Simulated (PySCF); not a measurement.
NMR data simulated for an unnamed compound:

1H NMR (300 MHz, computed): δ 3.89 (m, 1H), 2.12 (br s, 1H), 2.05 (br s, 1H), 1.31 (m, 1H), 1.15 (m, 1H), 1.02 (m, 1H), 0.82 (m, 1H), 0.03 (s, 3H).

13C{1H} NMR (computed): δ 89.9 (C), 70.9 (CH), 57.3 (CH), 19.0 (CH2), 11.2 (CH), -3.9 (CH3).

PySCF 2.14.0 with density-fitted response routines calculation with σ from GIAO-PBE0/pcSseg-1 and geometry from GFN2-xTB; relativity neglected, a single conformation, isolated molecule, averaged over atoms made equivalent by symmetry, fast rotation or ring inversion.

δ = σ(ref) − σ, references computed at the same level: 1H and 13C vs TMS.

Which of these does the molecule contain: an NH or NH2 group, a C≡C triple bond, a Si–H bond, a three-membered ring, an OH group, a carboxylic acid?

## Answers


- An NH or NH2 group: no.
- A C≡C triple bond: yes (δC 70.9, 89.9; δH 1.15 (m)).
- A Si–H bond: no.
- A three-membered ring: yes.
- An OH group: yes (δH 2.12 (br s)).
- A carboxylic acid: no.

The data belong to `C#C[C@@H]1C[C@H]1O[Si](C)(O)O`, C6H10O3Si; they needn't prove each group on their own.

Carbon signals by region: 3 at 50–100 ppm, 3 below 50 ppm.

OH/NH shifts are gas-phase values; hydrogen bonding in solution moves them, usually downfield. Shifts are as computed. Against solution values, carbons near 30 ppm lie about +3 ppm off and those near 130 ppm about +5 ppm. Of 1211 compounds with measured shifts, 218 miss one by over three times the rms of a fit or turn the order of signals round; such compounds aren't used in these exercises. No couplings were computed; multiplicities are counted from neighbouring protons, with m where these are inequivalent, close in shift, in a saturated or five-membered ring or joined by F or P, and br s for small geminal =CH2 splittings.

The PBE0/pcSseg-1 NMR shielding run behind this (20 atoms in its input) took 93 s (wall time) on one thread of Arm Neoverse V1, with a peak memory of 1 GiB. The host was shared with other jobs, which can slow a run.
